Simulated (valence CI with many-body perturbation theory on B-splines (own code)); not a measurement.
# Which ion has this spectrum?

A relativistic CI+MBPT calculation for an atom or ion with 50 electrons gives these levels (cm⁻¹):

```tsv
J	Parity	E	g
4	even	0	0.79
2	even	56062	0.85
0	even	181129	
5	even	252555	0.95
4	even	284026	0.94
1	even	298802	0.28
6	even	304437	0.96
7	even	311304	0.97
3	even	314107	0.94
8	even	315901	0.99
2	even	318186	0.78
3	even	326031	1.07
2	even	340614	1.27
5	even	361859	1.04
```

The energies are calculated, and their last digits are not significant.

**Question.** Which is it?
A. Hs58+
B. Mt59+
C. Db55+
D. Rg61+

**Answer.** A. Hs58+, ground level (4f5/2^4) J=4.

Cost: the calculation behind this took 2.2 min of wall time on one thread of Intel Xeon at 2.3 GHz. The host was shared with other jobs.
